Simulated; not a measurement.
Species: Se+. Configuration: [Ar] 3d10 4s2 4p3 (the NIST ground configuration).

All-electron calculation, Dirac Kohn-Sham, PBE, spin-unpolarised, spherical densities, point nucleus; open shells are shared between the two j in proportion to 2j + 1; speed of light set to 685.18 atomic units (5 times the physical value, a model run). Program: a radial shooting solver on a logarithmic mesh with Libxc functionals.

Energy parts (eV):
| part | energy |
|---|---|
| total | -65358.522 |
| kinetic | 65380.813 |
| electron-nucleus | -156033.691 |
| Hartree | 27647.202 |
| exchange-correlation | -2352.846 |

Orbitals (lengths in bohr, moments of r in powers of bohr):
| orbital | occ. | eigenvalue (eV) | <r^2> | <r^4> |
|---|---|---|---|---|
| 1s1/2 | 2 | -12319.61 | 0.002707 | 0.00001864 |
| 2s1/2 | 2 | -1574.110 | 0.04701 | 0.003806 |
| 2p1/2 | 2 | -1414.499 | 0.03642 | 0.002651 |
| 2p3/2 | 4 | -1412.885 | 0.03648 | 0.002659 |
| 3s1/2 | 2 | -216.9417 | 0.3932 | 0.2466 |
| 3p1/2 | 2 | -162.0725 | 0.4133 | 0.2915 |
| 3p3/2 | 4 | -161.8471 | 0.4139 | 0.2923 |
| 3d3/2 | 4 | -64.8973 | 0.4913 | 0.5400 |
| 3d5/2 | 6 | -64.8612 | 0.4915 | 0.5406 |
| 4s1/2 | 2 | -26.2547 | 3.589 | 20.46 |
| 4p1/2 | 1 | -15.4337 | 5.234 | 46.25 |
| 4p3/2 | 2 | -15.4166 | 5.241 | 46.37 |

The highest occupied level is 4p3/2 at -15.417 eV. The density falls to 0.001 e/bohr^3 at r = 3.92 bohr.

Cost: the calculation behind this took 0.08 s (wall time) on one thread (processor not recorded).
